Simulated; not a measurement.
Consider the silylene formation by 1,1-elimination: `C[SiH2]N[SiH2]O` → `C[SiH2]N` + `O[SiH]`.

Gas-phase electronic energies from the program, PBE0-D4/def2-TZVP geometries. CCSD(T)/CBS adds triple-zeta CCSD(T) − MP2 to the extrapolated MP2 energy (def2 sets, frozen cores). This one scheme is used for every species. Functionals use def2-TZVPP. One conformer a species, not always the lowest.

Q: Is it downhill or uphill in electronic energy at CCSD(T)/CBS, and by how much? (Estimate.)

A: the program gave: Uphill: ΔE = +264.9 kJ/mol.

Q: What do these levels give: PBE-D4, CAM-B3LYP-D4, B2PLYP, BHLYP, HF/def2-QZVPP, SCS-MP2/def2-QZVPP? (Best estimate.)

A: the program gave: PBE-D4 251.0, CAM-B3LYP-D4 265.8, B2PLYP 255.5, BHLYP 262.0, HF/def2-QZVPP 261.1, SCS-MP2/def2-QZVPP 271.4 kJ/mol.

Q: What do rigid-rotor, harmonic-oscillator terms from PBE0-D4/def2-TZVP frequencies (298.15 K, 1 bar) make of the CCSD(T)/CBS value? (Best estimate.)

A: The calculation gave: ΔZPE = -5.5 kJ/mol, ΔH = +262.2 kJ/mol, ΔS = 155 J/(mol·K), ΔG = +216.1 kJ/mol. Modes under 50 cm⁻¹ make the entropy rough.

Largest T1 diagnostic among the species: 0.016.

At CCSD(T), def2-SVP lies −19.1 kJ/mol from the extrapolated value and def2-TZVPP −5.1 kJ/mol. From PBE to PBE0 (25 % exact exchange), in def2-TZVPP and without D4, ΔE moves by +18.2 kJ/mol. The D4 term adds +16.2 kJ/mol with B3LYP and +9.1 kJ/mol with PBE0; it sums over pairs of atoms, weighted by their polarisabilities, and B3LYP, whose exchange is more repulsive, gets the larger term.

B3LYP here is the variant with VWN-RPA as its local correlation; programs differ in this.

Wall-clock times of runs on species here (4 to 14 atoms): CCSD(T)/def2-SVP single point (3 runs), 0.2 to 9.5 s each; CAM-B3LYP-D4/def2-TZVPP single point (3 runs), 0.4 to 5.5 s each; PBE0-D4/def2-TZVP relaxation (3 runs), 2.1 to 62 s each; PBE0-D4/def2-TZVP vibrational analysis (3 runs), 6 s to 3.8 min each. They ran on 2 to 4 threads of Arm Neoverse V2 (where recorded). Some hosts were shared, and the program was a development build.
